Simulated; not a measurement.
`C#CBBC` + PH₃ → `C#CBP` + `BC` at 298.15 K and 1 bar (cleavage of the B–B bond).

Calculated with an electronic-structure code (gas phase, PBE0-D4/def2-TZVP geometries, no zero-point term in ΔE). CCSD(T)/CBS is the MP2 limit (def2-TZVPP, def2-QZVPP) plus CCSD(T) − MP2 in def2-TZVPP, frozen cores. This one scheme is used for every species. One conformer a species, not always the lowest.

| species | CCSD(T)/CBS energy (Eh) | H − E (kJ/mol) | S (J/(mol·K)) |
| --- | --- | --- | --- |
| `C#CBBC` | -167.26726 | 229.3 | 342.2 |
| PH₃ | -342.72256 | 73.1 | 210.2 |
| `C#CBP` | -444.17035 | 146.0 | 305.8 |
| `BC` | -65.83255 | 158.6 | 247.5 |

H − E and S are ideal-gas, rigid-rotor, harmonic terms from PBE0-D4/def2-TZVP, for one conformer and one mirror image of each species. 1 Eh = 2625.50 kJ/mol, R = 8.31446 J/(mol·K).

Question: By hand: ΔE, ΔH, ΔS and ΔG.

Answer: ΔE = (-444.17035) + (-65.83255) − (-167.26726) − (-342.72256) = -0.01308 Eh = -34.3 kJ/mol. Δ(H − E) = 146.0 + 158.6 − 229.3 − 73.1 = 2.2, so ΔH = -32.1 kJ/mol. ΔS = 305.8 + 247.5 − 342.2 − 210.2 = 0.9 J/(mol·K). ΔG = -32.1 − 298.15 × (0.9)/1000 = -32.4 kJ/mol.

Question: By hand: the equilibrium constant, and the temperature at which ΔG would vanish if ΔH and ΔS stayed fixed.

Answer: log₁₀ K = −ΔG/(RT ln 10) = 5.7. ΔH and −TΔS have one sign here, so there is no such temperature.

The number of gas molecules stays the same, so ΔS is small and ΔH decides. A doubt of 5 kJ/mol in ΔE shifts log₁₀ K by 0.9 here. Other conformers and mirror images would add mixing entropy, several J/(mol·K) or more a flexible species. These are equilibria of isolated gas molecules and say nothing of rates. Largest T1 diagnostic: 0.017 (customary marks: 0.02 for closed shells, 0.045 for open ones).

ΔS is within the doubt of such terms, so its sign, and with it that verdict, could turn.

Wall-clock times of runs on species here (4 to 11 atoms): PBE0-D4/def2-TZVPP single point (4 runs), 0.65 to 7.5 s each; PBE0-D4/def2-TZVP relaxation (4 runs), 2.5 s to 2 min each; CCSD(T)/def2-TZVPP single point (4 runs), 1 s to 9.9 min each; PBE0-D4/def2-TZVP vibrational analysis (4 runs), 8.5 s to 7.4 min each. They ran on 2 threads of Arm Neoverse V1 or Intel Xeon at 2.5 GHz (where recorded). Some hosts were shared, so the times are rough. The program was a development build.
